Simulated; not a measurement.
Reactions of C4H9ClFGaO (`CC(C)(C)[O][Ga]([F])[Cl]`).

Computed with an electronic-structure code on PBE0-D4/def2-TZVP structures; ΔE is electronic, products minus reactants. CCSD(T)/CBS adds triple-zeta CCSD(T) − MP2 to the extrapolated MP2 energy (def2 sets, frozen cores). This one scheme is used for every species, atoms too. Functionals use def2-TZVPP. No spin–orbit coupling; open shells (•) take unrestricted orbitals. Spin–orbit coupling would lower the free atoms: a little for C, Cl, F, O; clearly for Ga. Bonds to Ga, Ge are less sure, by a few kJ/mol each and by 10 to 20 or more in all where they break to atoms, as the def2 sets lack core-valence functions. Scalar relativity is left out up to krypton. One conformer a species, not always the lowest.

| reaction | r2SCAN-D4 (kcal/mol) | CCSD(T)/CBS(def2) (kcal/mol) |
| --- | --- | --- |
| `CC(C)(C)[O][Ga]([F])[Cl]` → `[OH][Ga]([F])[Cl]` + `C=C(C)C` | 18.8 | 17.7 |
| `CC(C)(C)[O][Ga]([F])[Cl]` + NH₃ → `[NH2][Ga]([F])[Cl]` + `CC(C)(C)O` | 4.1 | 3.3 |
| `CC(C)(C)[O][Ga]([F])[Cl]` + CH₃OH → `O[CH2][Ga]([F])[Cl]` + `CC(C)(C)O` | 16.0 | 16.9 |
| `CC(C)(C)[O][Ga]([F])[Cl]` → 4 C• + Cl• + F• + Ga• + 9 H• + O• | 1582.4 | 1578.3 |
| `CC(C)(C)[O][Ga]([F])[Cl]` + `[OH][Ge][Cl]` → `CC(C)(C)[O][Ge][Cl]` + `[OH][Ga]([F])[Cl]` | 1.8 | 1.3 |
| `CC(C)(C)[O][Ga]([F])[Cl]` → `C[C](C)C`• + `[O][Ga]([F])[Cl]`• | 94.4 | 106.1 |
| `CC(C)(C)[O][Ga]([F])[Cl]` + `O=C/C=C\O` → `[F][Ga-]1([Cl])[O]C=CC=[O+]1` + `CC(C)(C)O` | -26.1 | -26.2 |
| `CC(C)(C)[O][Ga]([F])[Cl]` + H₂S → `[F][Ga]([SH])[Cl]` + `CC(C)(C)O` | -8.5 | -7.7 |
| `CC(C)(C)[O][Ga]([F])[Cl]` + `CCO` → `CC[O][Ga]([F])[Cl]` + `CC(C)(C)O` | 0.9 | 1.1 |
| `CC(C)(C)[O][Ga]([F])[Cl]` + H–F → `[F][Ga]([F])[Cl]` + `CC(C)(C)O` | -4.0 | -1.4 |

Largest T1 diagnostic: 0.018, for `O=C/C=C\O`.

Wall-clock times of runs on species here (2 to 17 atoms): PBE0-D4/def2-TZVPP single point (20 runs), 0.15 to 13 s each on 2 to 4 threads, plus one NVIDIA H100 GPU for 4 of the runs; PBE0-D4/def2-TZVP vibrational analysis (18 runs), 1.2 s to 4.5 min each on 2 to 4 threads, plus one NVIDIA H100 GPU for 3 of the runs. They ran on various AMD EPYC, Arm Neoverse and Intel Xeon processors (where recorded). Some hosts and some GPUs were shared, and the program was a development build.
